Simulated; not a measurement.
Consider the ligand exchange at a Zn–N bond: `C[N](C)[Zn][F]` + `OB(O)O` → `OB(O)[O][Zn][F]` + dimethylamine.

Isolated molecules relaxed with PBE0-D4/def2-TZVP; ΔE leaves out vibrations. CCSD(T)/CBS adds triple-zeta CCSD(T) − MP2 to the extrapolated MP2 energy (def2 sets, frozen cores). This one scheme is used for every species. DFT in def2-TZVPP. B3LYP here is the variant with VWN-RPA as its local correlation; programs differ in this. Scalar relativity is left out up to krypton. Each species was taken in one conformer, which may not be the lowest.

`C[N](C)[Zn][F]`:

```xyz
11

C     1.245   -0.101   -0.455
N    -0.015    0.058    0.220
C    -1.111   -0.532   -0.500
Zn   -0.230    1.088    1.672
F    -0.434    2.052    3.112
H     1.246    0.369   -1.452
H     1.487   -1.166   -0.602
H     2.066    0.340    0.115
H    -1.242   -0.085   -1.499
H    -2.056   -0.413    0.037
H    -0.955   -1.612   -0.648
```

`OB(O)O`:

Cartesian coordinates in Å:
```
O -0.064 -0.908 1.019
B 0.000 0.000 0.000
O -1.107 0.726 -0.339
O 1.171 0.182 -0.680
H -0.936 -0.945 1.417
H -0.937 1.328 -1.066
H 1.873 -0.383 -0.351
```

`OB(O)[O][Zn][F]`:

```xyz
8

O     0.512    0.368    1.930
B     0.205    0.033    0.641
O    -0.444    0.889   -0.253
O     0.526   -1.182    0.159
Zn    0.027   -1.381   -1.542
F    -0.392   -1.737   -3.193
H     0.254    1.248    2.203
H    -0.689    1.762    0.055
```

`CNC`:

```xyz
10

C     0.902    0.252   -0.764
N    -0.384   -0.345   -0.488
C    -0.732   -0.300    0.914
H     1.093    0.245   -1.839
H     1.688   -0.339   -0.286
H     1.003    1.289   -0.401
H    -1.101    0.115   -1.033
H    -0.033   -0.921    1.482
H    -1.733   -0.710    1.063
H    -0.703    0.713    1.352
```

| level | ΔE (kJ/mol) |
| --- | --- |
| r2SCAN-D4 | -26.4 |
| B3LYP-D4 | -24.4 |
| ωB97M-V | -27.5 |
| B2PLYP | -27.4 |
| r2SCAN | -26.7 |
| HF/def2-TZVPP | -44.9 |
| SCS-MP2/def2-TZVPP | -29.6 |
| CCSD/CBS(def2) | -32.7 |

**Question.** What does CCSD(T)/CBS give? (An estimate is asked.)

**Answer.** Computed: -31.0 kJ/mol. The listed levels differ from it by 4.6, 6.6, 3.5, 3.6, 4.3, -13.9, 1.4, -1.7 kJ/mol.

Largest T1 diagnostic among the species: 0.016.

In def2-TZVPP, CCSD(T) changes the Hartree–Fock value by +14.5 kJ/mol (the triples alone add +1.7 kJ/mol) and MP2 by +20.2 kJ/mol. From PBE to PBE0 (25 % exact exchange), in def2-TZVPP and without D4, ΔE moves by −3.9 kJ/mol.

CCSD(T)/CBS has its own doubt, a few kJ/mol, so smaller differences from it don't rank the levels.

Wall-clock times of runs on species here (7 to 11 atoms): PBE0-D4/def2-TZVPP single point (4 runs), 1.3 to 6 s each; B3LYP-D4/def2-TZVPP single point (4 runs), 1.7 to 8.5 s each; wB97M-V/def2-TZVPP single point (4 runs), 4.3 to 19 s each; B97M-V/def2-TZVPP single point (3 runs), 5.5 to 16 s each; PBE0-D4/def2-TZVP relaxation (4 runs), 8.5 to 66 s each; PBE0-D4/def2-TZVP vibrational analysis (3 runs), 67 s to 3.8 min each. They ran on 2 to 4 threads of various AMD EPYC and Arm Neoverse processors (where recorded). Some hosts were shared, so the times are rough. The program was a development build.
